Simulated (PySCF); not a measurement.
NICS in isomers of C7H11OP.

NICS is the negative of the GIAO shielding at a point without a nucleus: at the ring centre (0) and 1 Å above and below it (1); zz is the component along the ring normal. Level: GIAO PBE0/pcSseg-1 (PySCF, non-relativistic, gas phase) on the GFN2-xTB geometries, one conformer each. Atom numbers follow the mapped SMILES.

Task: Order these rings by mean NICS(1)zz, lowest (most negative) first (ppm).
A. ring C3–P4–C5–C6–C8 in `[CH3:1][O:2][c:3]1[pH:4][cH:5][c:6]([CH3:7])[c:8]1[CH3:9]`
B. ring C3–C4–C5–P6–C8–C9 in `[CH3:1][O:2][CH:3]1[CH:4]=[CH:5][P:6]([CH3:7])[CH:8]=[CH:9]1`
C. ring C3–C4–P5–C7–C8 in `[CH3:1][O:2][c:3]1[cH:4][p:5]([CH3:6])[cH:7][c:8]1[CH3:9]`
D. ring C3–C4–P5–C8–C9 in `[CH2:1]=[CH:2][C:3]1=[CH:4][P@@:5]([CH3:6])(=[O:7])[CH2:8][CH2:9]1`
E. ring C5–O6–C7–C8–P9 in `[CH3:1][C:2]([CH3:3])([CH3:4])[c:5]1[o:6][cH:7][cH:8][p:9]1`
F. ring C2–O3–C4–C8–P9 in `[CH3:1][c:2]1[o:3][c:4]([CH:5]([CH3:6])[CH3:7])[cH:8][p:9]1`
G. ring C3–C4–C6–P7–C9 in `[CH2:1]=[CH:2][C:3]1=[C:4]([CH3:5])[CH2:6][P@H:7](=[O:8])[CH2:9]1`

Result: E (-25.3), F (-23.3), A (-10.5), C (-9.3), B (-5.9), D (-2.7), G (-0.4).

| SMILES | ring | NICS(0) | NICS(1) | NICS(1)zz | HOMA | rms pucker (Å) | ring atoms with four or more neighbours |
| --- | --- | --- | --- | --- | --- | --- | --- |
| CC(C)(C)c1occp1 | 5-membered ring with O and P; formal bonds all aromatic | -11.3 | -10.8 | -25.3 | 0.49 | 0.00 | 0 |
| Cc1oc(C(C)C)cp1 | 5-membered ring with O and P; formal bonds all aromatic | -10.6 | -10.3 | -23.3 | 0.45 | 0.00 | 0 |
| COc1[pH]cc(C)c1C | 5-membered ring with P; bonds drawn aromatic by RDKit's count | -5.6 | -6.0 | -10.5 | 0.09 | 0.04 | 0 |
| COc1cp(C)cc1C | 5-membered ring with P; bonds drawn aromatic by RDKit's count | -5.5 | -5.8 | -9.3 | 0.02 | 0.04 | 0 |
| COC1C=CP(C)C=C1 | 6-membered ring with P; formal bonds 2 double, 4 single | -4.7 | -5.5 | -5.9 | – | 0.28 | 1 |
| C=CC1=C[P@@](C)(=O)CC1 | 5-membered ring with P; formal bonds 1 double, 4 single | -3.2 | -3.8 | -2.7 | – | 0.11 | 3 |
| C=CC1=C(C)C[P@H](=O)C1 | 5-membered ring with P; formal bonds 1 double, 4 single | -3.0 | -3.9 | -0.4 | – | 0.15 | 3 |

NICS(0) gives the same order. The isotropic NICS(1) gives another order. Over the 4 rings with a HOMA value its correlation coefficient with NICS(1)zz is -1.00. HOMA uses Krygowski's 1993 parameters; it is left out where a ring has a four-coordinate atom, a triple bond, no multiple bond or a kind of bond without parameters. NICS(1) and NICS(1)zz are means over the two faces.

Timing: 7 timed runs behind this (PBE0/pcSseg-1 NMR shielding; inputs of 20 atoms) took 32 s to 2 min of wall time each (median 72 s), on one thread of Arm Neoverse V1 or Arm Neoverse V2 (where recorded). Some hosts were shared, so the times are rough.
